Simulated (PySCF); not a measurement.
The numbers are results of B3LYP-D3(BJ)/def2-TZVP // PBE0-D3(BJ)/def2-SVP run with PySCF 2.14.0, not measurements. Isolated molecules, 0 K electronic values unless said otherwise. One relaxed conformer stands for a flexible species; it need not be the lowest. B3LYP has the VWN-RPA correlation part, as in Gaussian. Delta-SCF ions had no search for a lower state. Excitations are Tamm–Dancoff values on a coarser integration grid. The basis has no diffuse functions, so Rydberg states are missing or too high.

Reference species: [Al(CH3)3(NH3)] (neutral, multiplicity 1).

```json
{
  "S1 oscillator strength": "0.012",
  "vertical ionisation energy (Delta-SCF)": "8.67 eV",
  "S1–T1 gap (TDA)": "0.08 eV"
}
```

Changed species: [Al(CH3)3(CH3OH)] (adduct with CH3OH; the reference has adduct with NH3).

Q: Predict the effect on the S1 oscillator strength, vertical ionisation energy (Delta-SCF) and S1–T1 gap (TDA).

A: the S1 oscillator strength stays essentially unchanged; the vertical ionisation energy (Delta-SCF) stays essentially unchanged; the S1–T1 gap (TDA) hardly moves.
